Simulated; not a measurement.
Reactions of CH₅FO₃Si (`O[SiH2]OC(O)F`).

Calculated with an electronic-structure code (gas phase, PBE0-D4/def2-TZVP geometries, no zero-point term in ΔE). CCSD(T)/CBS adds triple-zeta CCSD(T) − MP2 to the extrapolated MP2 energy (def2 sets, frozen cores). This one scheme is used for every species. DFT in def2-TZVPP. For Ga, Ge outer-core shells are correlated without core-valence functions, which leaves a few kJ/mol of doubt a bond. Scalar relativity is left out up to krypton. One conformer a species, not always the lowest.

| reaction | HF/CBS(def2) (kJ/mol) | PBE0-D4 (kJ/mol) | ωB97M-V (kJ/mol) | B2PLYP (kJ/mol) | CCSD(T)/CBS(def2) (kJ/mol) |
| --- | --- | --- | --- | --- | --- |
| `O[SiH2]OC(O)F` + `C=C[SiH2]O` → `O[SiH2]/C=C\[SiH2]O` + `OC(O)F` | 132 | 94 | 106 | 110 | 106 |
| `O[SiH2]OC(O)F` + `N[Si](O)(Cl)Cl` → `O[SiH2]N[Si](O)(Cl)Cl` + `OC(O)F` | 48 | 31 | 37 | 40 | 36 |
| `O[SiH2]OC(O)F` + HCl → `OC(F)Cl` + `O[SiH2]O` | 32 | 19 | 23 | 19 | 21 |
| `O[SiH2]OC(O)F` + `C=C[SiH](O)O` → `C=C[SiH](O)O[SiH2]O` + `OC(O)F` | -19 | -17 | -14 | -13 | -16 |
| `O[SiH2]OC(O)F` + `C[C](=S)[GeH3]` → `CC(=S)[SiH2]O` + `OC(F)[O][GeH3]` | 61 | 50 | 54 | 56 | 59 |
| `O[SiH2]OC(O)F` + `O[SiH2]F` → `OC(F)O[SiH2]F` + `O[SiH2]O` | 2 | 4 | 5 | 4 | 4 |
| `O[SiH2]OC(O)F` + `BO[SiH3]` → `O[SiH2]BO[SiH3]` + `OC(O)F` | 164 | 132 | 150 | 150 | 147 |
| `O[SiH2]OC(O)F` + `CO[SiH2]S` → `CO[SiH2]S[SiH2]O` + `OC(O)F` | 55 | 13 | 25 | 33 | 25 |
| `O[SiH2]OC(O)F` + `[F][Ga]([F])[Cl]` → `OC(F)O[SiH2]F` + `[OH][Ga]([F])[Cl]` | -20 | -19 | -19 | -22 | -25 |

Largest T1 diagnostic: 0.015, for `CC(=S)[SiH2]O`.

Wall-clock times of runs on species here (2 to 15 atoms): PBE0-D4/def2-TZVPP single point (22 runs), 0.2 to 51 s each on 2 to 4 threads, plus one NVIDIA H100 GPU for 4 of the runs; PBE0-D4/def2-TZVP vibrational analysis (12 runs), 1.5 s to 4 min each on 2 to 4 threads, plus one NVIDIA H100 GPU for one of the runs. They ran on various AMD EPYC, Arm Neoverse and Intel Xeon processors (where recorded). Some hosts and some GPUs were shared with other jobs. The program was a development build.
